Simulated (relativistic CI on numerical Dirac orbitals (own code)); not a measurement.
# Hyperfine structure of Pa⁷⁹⁺, mass number 231

Method of calculation: Dirac-Coulomb-Breit CI, KLI orbitals optimised for each configuration, QED by a radiative potential, unscaled Slater integrals (own radial code, finite nucleus).

Configuration list (outside the closed core [Ne]): 3s2, 3s.3p, 3p2, 3s.3d, 3d2, 3p.3d, 3p.4s, 3d.4s, 3s.4s, 3s.4p, 3s.4d, 3s.4f, 3s.5s, 3s.5p, 4s2, 3s.5d. Levels of other configurations are missing.

Nuclear spin I = 3/2, μ = 1.99 μN, Q = -1.72 b (tables of Stone and Pyykkö). The electronic factors are computed for point nuclear moments, without core polarisation or the Bohr-Weisskopf and QED corrections.

```tsv
Level	E (eV)	A (GHz)	B (GHz)
3s.3p 3P°_1	220.03	16230	110
3s.3p 3P°_2	1208.41	6507	-1700
3s.3p 1P°_1	1257.22	-5235	-956
3p2 3P_1	1460.54	-1351	-852
3s.3d 3D_1	1485.90	-5614	-159
3s.3d 3D_2	1510.35	5138	-602
3p.3d 3F°_2	1697.84	2362	-340
3s.3d 3D_3	1701.12	4136	-350
```

Levels with J = 0, under 50 % of one LS term, or S terms without an open s electron are left out. Small factors come from cancelling terms and can be off by tens of per cent or more.

At this charge energies of transitions that change n are usually good to better than 1 %, and those within a shell (Δn = 0) to a few per cent.

**Question.** Give the hyperfine levels of 3s.3p 3P°_1 relative to its centre of gravity.

**Answer.** With K = F(F + 1) − I(I + 1) − J(J + 1), E = AK/2 + B[¾K(K + 1) − I(I + 1)J(J + 1)]/[2I(2I − 1)J(2J − 1)]: F = 1/2: -40440, F = 3/2: -16340, F = 5/2: 24380 GHz.

LS names give the leading component of a level, which can be under half, so a name can repeat, a term be missing and a line seem to break the LS rules.

Cost: the run behind this needed 0.84 s of wall time on one thread (processor not recorded).
